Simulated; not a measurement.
Relaxation of a periodic cell of 23 atoms, SiB9H4N9 (surface hBN monolayer, adsorbate SiH4), to a largest force component of 0.03 eV/Å in at most 60 steps.

All numbers below come from an electronic-structure code, DFT LDA, scalar-relativistic, plane waves, PAW. Settings: PAW set soft_1, cutoff 420 eV, k mesh 2x2x1, gaussian smearing 0.05 eV, no spin polarisation.

```xyz
23
Lattice="7.5300 0.0000 0.0000 -3.7650 6.5212 0.0000 0.0000 0.0000 12.0000" Properties=species:S:1:pos:R:3:forces:R:3
B 0.000 0.000 1.000 0.03 0.01 0.03
N 1.255 0.725 1.000 -0.01 0.01 0.02
B -1.255 2.174 1.000 0.02 0.04 0.00
N 0.000 2.898 1.000 -0.04 -0.04 -0.20
B -2.510 4.347 1.000 0.06 0.02 -0.06
N -1.255 5.072 1.000 -0.17 0.11 -0.44
B 2.510 0.000 1.000 -0.04 -0.06 -0.06
N 3.765 0.725 1.000 0.05 -0.05 0.01
B 1.255 2.174 1.000 -0.02 -0.02 -0.03
N 2.510 2.898 1.000 0.00 0.02 -0.06
B 0.000 4.347 1.000 -0.11 -0.09 -0.38
N 1.255 5.072 1.000 -0.07 -0.20 -0.54
B 5.020 0.000 1.000 0.00 0.18 -0.08
N 6.275 0.725 1.000 -0.07 -0.06 0.00
B 3.765 2.174 1.000 0.01 0.02 0.02
N 5.020 2.898 1.000 0.00 0.01 0.03
B 2.510 4.347 1.000 0.09 -0.06 -0.11
N 3.765 5.072 1.000 -0.07 -0.01 0.04
Si 0.596 4.634 3.720 0.22 0.11 0.76
H 1.267 3.410 3.227 0.16 -0.12 0.12
H 1.321 5.826 3.227 0.08 0.26 0.43
H -0.798 4.666 3.227 -0.09 -0.01 0.18
H 0.596 4.634 5.200 -0.03 -0.04 0.31
```

**Question.** Where does it end, and by what steps?

**Answer.** The run converged. The force dipped under the threshold on the way, but the program's further checks kept it going. Limits of this set-up: slab without dipole correction, no dispersion correction for a molecule that may bind weakly, PAW files made for another functional. After 10 steps the energy has fallen by 0.433 eV; H21 moved furthest, 0.73 Å.

| step | energy less start (eV) | largest force component (eV/Å) | accepted |
| --- | --- | --- | --- |
| 0 | 0.0000 | 0.764 | yes |
| 1 | -0.2882 | 0.246 | yes |
| 2 | -0.3863 | 0.119 | yes |
| 3 | -0.4160 | 0.155 | yes |
| 4 | -0.4242 | 0.118 | yes |
| 5 | -0.4282 | 0.040 | yes |
| 6 | -0.4294 | 0.057 | yes |
| 7 | -0.4306 | 0.041 | yes |
| 8 | -0.4318 | 0.023 | yes |
| 9 | -0.4326 | 0.040 | yes |
| 10 | -0.4329 | 0.014 | yes |

```xyz
23
Lattice="7.5300 0.0000 0.0000 -3.7650 6.5212 0.0000 0.0000 0.0000 12.0000" Properties=species:S:1:pos:R:3
B -0.145 -0.093 0.901
N 1.110 0.631 0.903
B -1.400 2.081 0.901
N -0.145 2.805 0.901
B -2.655 4.254 0.900
N -1.401 4.979 0.894
B 2.365 -0.094 0.901
N 3.620 0.631 0.901
B 1.110 2.080 0.900
N 2.366 2.804 0.893
B -0.147 4.254 0.896
N 1.110 4.978 0.891
B 4.875 -0.092 0.896
N 6.130 0.632 0.895
B 3.620 2.080 0.900
N 4.875 2.805 0.902
B 2.366 4.253 0.895
N 3.620 4.979 0.901
Si 1.118 4.970 4.084
H 1.781 3.728 3.584
H 1.861 6.169 3.588
H -0.294 5.017 3.596
H 1.125 4.967 5.578
```

Whether the end is a true minimum wasn't checked by a vibrational analysis.

The run took 48 s on 1 thread of AMD EPYC 7R43 64-Core Processor (Zen 3), on a shared host, peak memory 0.69 GiB.
